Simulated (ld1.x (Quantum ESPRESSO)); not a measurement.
# C: excitation energies, all-electron against ultrasoft

| Property | Result |
| --- | --- |
| Element | C |
| Generator | ld1.x (Quantum ESPRESSO) 7.5 |
| Type | ultrasoft |
| Functional | PBEsol |
| Relativity | scalar-relativistic |
| Frozen core | [He] |
| Valence charge | 4 |
| Reference configuration | 2s2 2p2 |
| Partial waves | 2s (bound): rcut 0.85, rcutus 1.00 bohr; 2s channel at 0.65 Ry: rcut 0.85, rcutus 1.00 bohr; 2p (bound): rcut 2.65, rcutus 3.35 bohr; 2p channel at -0.05 Ry: rcut 2.65, rcutus 3.35 bohr; 3d channel at 0.4 Ry: rcut 2.20, rcutus 2.90 bohr; 3d channel at 0.85 Ry: rcut 2.20, rcutus 2.90 bohr |
| Local potential | all-electron potential smoothed inside 1.20 bohr (lloc = -1) |
| Core correction | none |
| Augmentation charge | PSQ, inside the norm-conserving radii |

Energies are relative to the spin-unpolarised reference configuration 2s2 2p2; without spin polarisation the order of configurations can differ from experiment.

Its overlap operator is not positive definite in a basis up to 400 Ry (lowest eigenvalue p -0.89), so the file is unfit for use: the generalised eigenproblem breaks down once the basis is large enough, and its test numbers describe a broken file.

```csv
valence configuration,charge,ΔE all-electron (eV),error AE − PS (meV)
2s2 2p1,+1,10.789,+89
2s2 2p0,+2,34.807,+418
2s1 2p0,+3,82.771,+773
2s2 2p1.5,+0.5,3.933,+21
2s2 2p2.3,-0.3,-1.144,+6.8
2s1 2p3,0,8.427,+4.3
2s1 2p2,+1,19.502,+48
```

The ghost test of this file was not conclusive.

The run behind this took 2.1 s of wall time on one thread (processor not recorded).
